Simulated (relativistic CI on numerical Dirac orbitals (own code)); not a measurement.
# Level scheme of Ac XXXIX

Computed by Dirac-Coulomb-Breit CI, separate exchange-only KLI orbitals for each configuration, a model potential for QED, unscaled Slater integrals (own radial code, finite nucleus).

Configuration list (outside the closed core [Ar] 3d10): 4s2 4p6 4d10 4f5, 4s2 4p6 4d9 4f6, 4s2 4p6 4d10 4f4 5s, 4s2 4p5 4d10 4f6, 4s2 4p6 4d10 4f4 5p, 4s2 4p6 4d10 4f3 5s2, 4s2 4p6 4d10 4f3 5s 5p, 4s2 4p6 4d10 4f4 5d, 4s 4p6 4d10 4f6, 4s2 4p6 4d10 4f3 5p2, 4s2 4p6 4d10 4f3 5s 5d, 4p6 4d10 4f7, 4s2 4p6 4d10 4f4 6p. Levels of other configurations are missing.

The lowest level is 4s2 4p6 4d10 4f5 4G°_5/2, with 36 % of that term; Hund's rules for 4s2 4p6 4d10 4f5 give 6H° with J = 5/2, of which the calculation keeps J, while another term leads.

```
No.     Configuration  Term     J  E (cm⁻¹)   %  Landé g  Lifetime (s)  jj configuration (%)
  1  4s2 4p6 4d10 4f5   4G°   5/2       0.0  36    0.646                        4f5/2^5 (87)
  2  4s2 4p6 4d10 4f5   6H°   7/2   58927.4  56    0.927      1.00e-04    4f5/2^4 4f7/2 (88)
  3  4s2 4p6 4d10 4f5   6H°   5/2   71517.3  30    0.940      1.07e-04    4f5/2^4 4f7/2 (81)
  4  4s2 4p6 4d10 4f5   6F°   3/2   77213.1  42    0.868      1.89e-04    4f5/2^4 4f7/2 (92)
  5  4s2 4p6 4d10 4f5   6F°   1/2   86420.2  55   -0.276      1.72e-02    4f5/2^4 4f7/2 (80)
  6  4s2 4p6 4d10 4f5   6H°   9/2   92013.6  53    1.030      5.07e-04    4f5/2^4 4f7/2 (63)
  7  4s2 4p6 4d10 4f5   2L°  15/2  100377.1  25    1.005                  4f5/2^4 4f7/2 (94)
  8  4s2 4p6 4d10 4f5   6H°  11/2  106956.5  32    1.051      7.24e-03    4f5/2^4 4f7/2 (71)
  9  4s2 4p6 4d10 4f5   6F°   7/2  111513.8  37    1.185      2.50e-04    4f5/2^4 4f7/2 (56)
 10  4s2 4p6 4d10 4f5   4I°  13/2  113295.1  25    1.040      2.82e-02    4f5/2^4 4f7/2 (77)
 11  4s2 4p6 4d10 4f5   6F°   9/2  131899.8  26    1.187      6.20e-04    4f5/2^4 4f7/2 (61)
 12  4s2 4p6 4d10 4f5   6F°   5/2  146774.1  43    1.269      6.71e-05  4f5/2^3 4f7/2^2 (60)
 13  4s2 4p6 4d10 4f5   4G°  11/2  151833.8  27    1.198      4.80e-04    4f5/2^4 4f7/2 (50)
 14  4s2 4p6 4d10 4f5   4I°   9/2  157963.7  36    0.979      4.36e-05  4f5/2^3 4f7/2^2 (77)
 15  4s2 4p6 4d10 4f5   6H°   5/2  159390.5  20    1.022      4.04e-05  4f5/2^3 4f7/2^2 (69)
 16  4s2 4p6 4d10 4f5   4M°  15/2  161304.5  33    1.083      1.13e-04  4f5/2^3 4f7/2^2 (90)
 17  4s2 4p6 4d10 4f5   4F°   3/2  163926.2  52    0.729      5.25e-05  4f5/2^3 4f7/2^2 (87)
 18  4s2 4p6 4d10 4f5   4K°  11/2  165911.3  36    1.039      8.90e-05  4f5/2^3 4f7/2^2 (67)
 19  4s2 4p6 4d10 4f5   6H°  13/2  167547.9  39    1.039      1.19e-04  4f5/2^3 4f7/2^2 (72)
 20  4s2 4p6 4d10 4f5   6P°   3/2  174565.8  35    1.730      3.22e-04    4f5/2^4 4f7/2 (61)
 21  4s2 4p6 4d10 4f5   2P°   1/2  175423.6  61    0.319      5.15e-05  4f5/2^3 4f7/2^2 (78)
 22  4s2 4p6 4d10 4f5   4M°  17/2  178462.8  57    1.013      1.18e-04  4f5/2^3 4f7/2^2 (98)
 23  4s2 4p6 4d10 4f5   4H°   7/2  181157.2  36    0.968      7.01e-05  4f5/2^3 4f7/2^2 (73)
 24  4s2 4p6 4d10 4f5   4G°   7/2  187809.6  35    0.984      5.57e-05  4f5/2^3 4f7/2^2 (68)
 25  4s2 4p6 4d10 4f5   4I°   9/2  197712.6  27    1.022      9.44e-05  4f5/2^3 4f7/2^2 (60)
 26  4s2 4p6 4d10 4f5   4L°  15/2  197900.0  52    1.000      1.78e-04  4f5/2^3 4f7/2^2 (91)
 27  4s2 4p6 4d10 4f5   4G°   9/2  198918.0  28    1.048      1.26e-04  4f5/2^3 4f7/2^2 (81)
 28  4s2 4p6 4d10 4f5   4M°  19/2  200003.3  40    1.040      5.14e-03  4f5/2^3 4f7/2^2 (88)
 29  4s2 4p6 4d10 4f5   2N°  21/2  204491.1  45    1.048      9.81e-01  4f5/2^3 4f7/2^2 (94)
 30  4s2 4p6 4d10 4f5   4H°  11/2  205362.1  26    1.079      1.92e-04  4f5/2^3 4f7/2^2 (81)
 31  4s2 4p6 4d10 4f5   2D°   5/2  205957.4  25    1.036      6.19e-05  4f5/2^3 4f7/2^2 (47)
 32  4s2 4p6 4d10 4f5   2M°  17/2  208160.2  46    1.006      2.45e-02  4f5/2^3 4f7/2^2 (95)
 33  4s2 4p6 4d10 4f5   4K°  13/2  208841.7  55    0.970      2.08e-04  4f5/2^3 4f7/2^2 (89)
 34  4s2 4p6 4d10 4f5   4P°   3/2  212852.9  31    1.325      1.19e-04  4f5/2^3 4f7/2^2 (63)
 35  4s2 4p6 4d10 4f5   4I°  13/2  213459.4  33    1.064      1.31e-04  4f5/2^3 4f7/2^2 (91)
 36  4s2 4p6 4d10 4f5   4F°   5/2  215706.8  45    0.903      1.00e-04  4f5/2^3 4f7/2^2 (76)
 37  4s2 4p6 4d10 4f5   4D°   7/2  217802.4  32    1.374      1.29e-04  4f5/2^3 4f7/2^2 (66)
 38  4s2 4p6 4d10 4f5   4F°   9/2  223322.3  26    1.085      7.72e-05  4f5/2^3 4f7/2^2 (79)
 39  4s2 4p6 4d10 4f5   2I°  11/2  226160.7  27    1.044      1.03e-04  4f5/2^3 4f7/2^2 (45)
 40  4s2 4p6 4d10 4f5   2K°  15/2  229181.9  31    1.099      9.47e-05  4f5/2^3 4f7/2^2 (64)
 41  4s2 4p6 4d10 4f5   4G°   5/2  233046.7  34    1.164      4.67e-05  4f5/2^3 4f7/2^2 (81)
 42  4s2 4p6 4d10 4f5   4G°   7/2  238177.3  37    1.031      6.18e-05  4f5/2^3 4f7/2^2 (71)
 43  4s2 4p6 4d10 4f5   2H°  11/2  239293.4  38    1.029      5.65e-05  4f5/2^3 4f7/2^2 (61)
 44  4s2 4p6 4d10 4f5   2D°   3/2  242603.7  22    1.336      1.18e-04  4f5/2^3 4f7/2^2 (87)
 45  4s2 4p6 4d10 4f5   4I°  11/2  243672.5  40    1.030      5.24e-05  4f5/2^3 4f7/2^2 (52)
```

Energies count from the lowest computed level; ° marks odd parity; lifetimes are radiative, by E1, M1, E2, M2 decay to levels of this space only; some are left blank where a channel outside the calculation adds to the decay or the decay crosses a small, uncertain gap. Filled j subshells are mostly left out of the jj labels.

The mean weight of the leading LS term, summed over parents, in these 45 levels is 37 %, and that of the leading jj configuration (from the same eigenvectors) 75 %, so jj coupling describes them better and the LS labels are nominal.

At this charge energies of transitions that change n are usually good to better than 1 %, and those within a shell (Δn = 0) to a few per cent. Terms inside the open d or f shell come out 10 to 20 % too wide with unscaled integrals.

LS names give the leading component of a level, which can be under half, so a name can repeat, a term be missing and a line seem to break the LS rules.

Time and hardware: the calculation behind this needed 8.3 s on one thread (processor not recorded).
